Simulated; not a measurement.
Species: Cf+. Configuration: [Rn] 5f8 6d2 7s1 (not the ground configuration).

Method: Dirac Kohn-Sham, LDA (Slater exchange, Perdew-Wang correlation), spin-unpolarised, spherical densities, finite nucleus; open shells are shared between the two j in proportion to 2j + 1; Fermi nuclear charge, rms radius 5.84 fm (estimated from 0.836 A^(1/3) + 0.57 fm); computed with a radial shooting solver on a logarithmic mesh with Libxc functionals.

Energy parts (eV):
total: -899573.08
kinetic: 1141386.56
electron-nucleus: -2357862.77
Hartree: 331114.15
exchange-correlation: -14211.02

Orbitals (lengths in bohr, moments of r in powers of bohr; <r^-3> diverges for s and p1/2):
orbital	occ.	eigenvalue (eV)	<r^-3>	<r^2>	<1/r>
1s1/2	2	-135026.9	-	0.0002184	137.6
2s1/2	2	-25859.30	-	0.003181	35.34
2p1/2	2	-25033.87	-	0.002153	35.39
2p3/2	4	-19773.69	44540	0.003310	24.52
3s1/2	2	-6670.145	-	0.02063	12.76
3p1/2	2	-6283.903	-	0.01837	12.69
3p3/2	4	-5052.087	11360	0.02441	9.804
3d3/2	4	-4437.625	2036	0.01816	9.711
3d5/2	6	-4197.102	1506	0.01975	9.170
4s1/2	2	-1771.811	-	0.09442	5.480
4p1/2	2	-1592.641	-	0.09325	5.377
4p3/2	4	-1261.060	3103	0.1194	4.384
4d3/2	4	-975.7626	529.8	0.1168	4.212
4d5/2	6	-916.2281	380.2	0.1248	4.021
4f5/2	6	-540.0327	97.63	0.1142	3.778
4f7/2	8	-523.7086	90.56	0.1179	3.707
5s1/2	2	-417.1956	-	0.3887	2.484
5p1/2	2	-343.7749	-	0.4151	2.375
5p3/2	4	-258.7181	792.4	0.5317	1.997
5d3/2	4	-150.5751	115.5	0.6462	1.780
5d5/2	6	-137.8492	81.46	0.6939	1.705
5f5/2	3.42857	-20.1571	11.44	1.437	1.216
5f7/2	4.57143	-18.3368	10.31	1.526	1.183
6s1/2	2	-70.0154	-	1.833	1.054
6p1/2	2	-47.6060	-	2.255	0.9418
6p3/2	4	-33.3038	125.1	3.127	0.7776
6d3/2	0.8	-9.7305	8.481	7.381	0.5100
6d5/2	1.2	-8.8377	5.552	8.318	0.4785
7s1/2	1	-11.1104	-	12.33	0.3791

The highest occupied level is 6d5/2 at -8.838 eV. The electron density at the nucleus is 1.023e+07 e/bohr^3.

The run behind this took 0.24 s of wall time on one thread (processor not recorded).
